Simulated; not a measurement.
Reactions of C4H9ClO, SMILES `CCOCCCl`.

Gas-phase electronic energies from the program, PBE0-D4/def2-TZVP geometries. CCSD(T)/CBS adds triple-zeta CCSD(T) − MP2 to the extrapolated MP2 energy (def2 sets, frozen cores). This one scheme is used for every species, atoms too. DFT in def2-TZVPP. Open shells (•) are unrestricted, without spin–orbit coupling. Spin–orbit coupling would lower the free atoms: a little for C, Cl, O. Elements past krypton have def2 core potentials. Bonds to Te are less sure, by a few kJ/mol each and by 10 to 20 or more in all where they break to atoms, as the def2 sets lack core-valence functions. Each species was taken in one conformer, which may not be the lowest.

| reaction | HF/CBS(def2) (kcal/mol) | B2PLYP (kcal/mol) | PBE-D4 (kcal/mol) | CCSD(T)/CBS(def2) (kcal/mol) |
| --- | --- | --- | --- | --- |
| `CCOCCCl` + `[OH][AlH2]` → `[AlH2][O]CCCl` + `CCO` | 2.1 | 3.2 | 3.2 | 3.8 |
| `CCOCCCl` + H₂ → `CCOCC` + HCl | -22.6 | -19.9 | -18.0 | -18.9 |
| `CCOCCCl` + `[SiH3][TeH]` → `[SiH3][Te]CCl` + `CCOC` | 7.9 | 4.7 | 3.8 | 4.2 |
| `CCOCCCl` + H–F → `FCOCCCl` + CH₄ | -2.5 | -0.4 | -0.3 | 3.1 |
| `CCOCCCl` + H–F → `CCOCF` + `CCl` | -1.8 | 1.5 | 2.2 | 5.3 |
| `CCOCCCl` → `COCCCl` + `[CH2]` (triplet) | 72.4 | 104.9 | 108.4 | 107.3 |
| `CCOCCCl` + `S[SiH2]BCl` → `CS[SiH2]BCl` + `COCCCl` | 7.5 | 6.6 | 5.7 | 6.3 |
| `CCOCCCl` → 4 C• + Cl• + 9 H• + O• | 1009.8 | 1355.8 | 1400.9 | 1370.7 |
| `CCOCCCl` + NH₃ → `CCOCN` + `CCl` | 1.2 | 2.6 | 2.7 | 4.3 |
| `CCOCCCl` + `CSC=O` → `CSC(=O)CCl` + `CCOC` | 0.5 | -0.6 | -1.2 | -0.4 |

Largest T1 diagnostic: 0.016, for `CSC=O`.

Wall times of runs on species here (2 to 15 atoms): PBE-D4/def2-TZVPP single point (23 runs), 0.1 to 6 s each on 2 to 4 threads, plus one NVIDIA H100 GPU for one of the runs; PBE0-D4/def2-TZVP vibrational analysis (20 runs), 0.15 s to 5.2 min each on 2 to 4 threads, plus one NVIDIA H100 GPU for one of the runs. They ran on various AMD EPYC, Arm Neoverse and Intel Xeon processors (where recorded). Some hosts and some GPUs were shared, and the program was a development build.
